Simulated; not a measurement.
A set of 12 reactions (ligand exchange), with CCSD(T)/CBS values in kJ/mol:

```json
{"reaction": "`NCN[SiH3]` + `[OH][SbH2]` → `[SiH3][O][SbH2]` + `NCN`", "ΔE": "-54.0"}
{"reaction": "`C[S][Al]([Cl])[Cl]` + `CCO` → `CC[O][Al]([Cl])[Cl]` + CH₃SH", "ΔE": "-25.6"}
{"reaction": "`CB(O)[SeH]` + HBr → `CB(O)Br` + H₂Se", "ΔE": "-27.3"}
{"reaction": "`BO[SiH2]S[SiH3]` + `CC[TeH]` → `CC[Te][SiH3]` + `BO[SiH2]S`", "ΔE": "2.4"}
{"reaction": "`[F][Cd][O][SiH3]` + CH₃NH₂ → `CN[SiH3]` + `[OH][Cd][F]`", "ΔE": "59.5"}
{"reaction": "`CB(O)[SiH2][SiH3]` + `[NH2][AlH2]` → `[AlH2][NH][SiH2][SiH3]` + `CBO`", "ΔE": "-64.5"}
{"reaction": "`N[SiH2][GeH2][SH]` + `[OH][GeH3]` → `N[SiH2][O][GeH3]` + `[SH][GeH3]`", "ΔE": "-109.6"}
{"reaction": "`BC(=C)C[SiH3]` + `O[SiH](F)[SeH]` → `F[SiH]([SeH])O[SiH3]` + `BC(=C)C`", "ΔE": "-104.4"}
{"reaction": "`CN([SiH3])[SiH2]O` + `CB(O)F` → `CB(F)O[SiH3]` + `CN[SiH2]O`", "ΔE": "-32.1"}
{"reaction": "`S[CH2][GaH2]` + CH₃OH → `C[O][GaH2]` + CH₃SH", "ΔE": "-62.9"}
{"reaction": "`BO[SiH2]S[SiH3]` + `OB[SiH2][AlH2]` → `BOB[SiH2][AlH2]` + `O[SiH2]S[SiH3]`", "ΔE": "21.7"}
{"reaction": "`NBNC=O` + NH₃ → `NBN` + `NC=O`", "ΔE": "-8.5"}
```

Gas-phase electronic energies from the program, PBE0-D4/def2-TZVP geometries. CCSD(T)/CBS is the MP2 limit (def2-TZVPP, def2-QZVPP) plus CCSD(T) − MP2 in def2-TZVPP, frozen cores. This one scheme is used for every species. Functionals use def2-TZVPP. B3LYP here is the variant with VWN-RPA as its local correlation; programs differ in this. Elements past krypton have def2 core potentials. For Br, Cd, Ga, Ge, Sb, Se, Te outer-core shells are correlated without core-valence functions, which leaves a few kJ/mol of doubt a bond. Scalar relativity is left out up to krypton. Each species was taken in one conformer, which may not be the lowest. Close contacts that the SMILES don't draw, and that count in the energies: Ga···S 2.62 Å in `S[CH2][GaH2]`.

Problem. Give the mean, mean absolute and largest difference (level minus CCSD(T)/CBS, kJ/mol) for: r2SCAN-D4, ωB97M-V, B2PLYP, PBE, r2SCAN, B3LYP, HF/def2-TZVPP, SCS-MP2/def2-TZVPP, CCSD/def2-TZVPP, CCSD(T)/def2-TZVPP, HF/def2-QZVPP, SCS-MP2/def2-QZVPP, HF/CBS(def2), MP2/CBS(def2). (Best estimate.)

Solution. Computed: 
```tsv
level	mean	mean absolute	largest
r2SCAN-D4	0.1	3.2	7.0
ωB97M-V	-0.7	2.2	-4.8
B2PLYP	-3.9	4.3	-13.2
PBE	3.4	8.9	20.5
r2SCAN	-0.3	3.3	-6.8
B3LYP	-4.9	4.9	-15.2
HF/def2-TZVPP	-11.7	15.0	-28.1
SCS-MP2/def2-TZVPP	-3.1	4.7	-10.7
CCSD/def2-TZVPP	-1.8	3.5	-8.2
CCSD(T)/def2-TZVPP	0.0	2.2	-5.0
HF/def2-QZVPP	-12.8	16.0	-30.1
SCS-MP2/def2-QZVPP	-3.5	4.3	-9.4
HF/CBS(def2)	-12.9	16.1	-30.4
MP2/CBS(def2)	-0.7	1.7	-6.0
```

The largest T1 diagnostic in the set is 0.017, for `[OH][Cd][F]` (customary mark 0.02).

CCSD(T)/CBS is a level of theory with its own doubt, and the functionals carry their triple-zeta basis error, so these figures describe this set and don't rank the functionals.

Wall times of runs on species here (2 to 14 atoms): PBE0-D4/def2-TZVPP single point (46 runs), 0.3 to 17 s each on 2 to 4 threads, plus one NVIDIA H100 GPU for one of the runs; B97M-V/def2-TZVPP single point (39 runs), 0.85 to 26 s each on 2 to 4 threads; wB97M-V/def2-TZVPP single point (46 runs), 0.9 to 34 s each on 2 to 4 threads, plus one NVIDIA H100 GPU for one of the runs; MP2/def2-QZVPP single point (38 runs), 4.6 to 47 s each on 2 to 4 threads, plus one NVIDIA H100 GPU for one of the runs; PBE0-D4/def2-TZVP relaxation (46 runs), 1.9 s to 2.9 min each on 2 to 4 threads, plus one NVIDIA H100 GPU for one of the runs; PBE0-D4/def2-TZVP vibrational analysis (39 runs), 3.5 s to 5.2 min each on 2 to 4 threads. They ran on various AMD EPYC, Arm Neoverse and Intel Xeon processors (where recorded). Some hosts and some GPUs were shared, so the times are rough. The program was a development build.
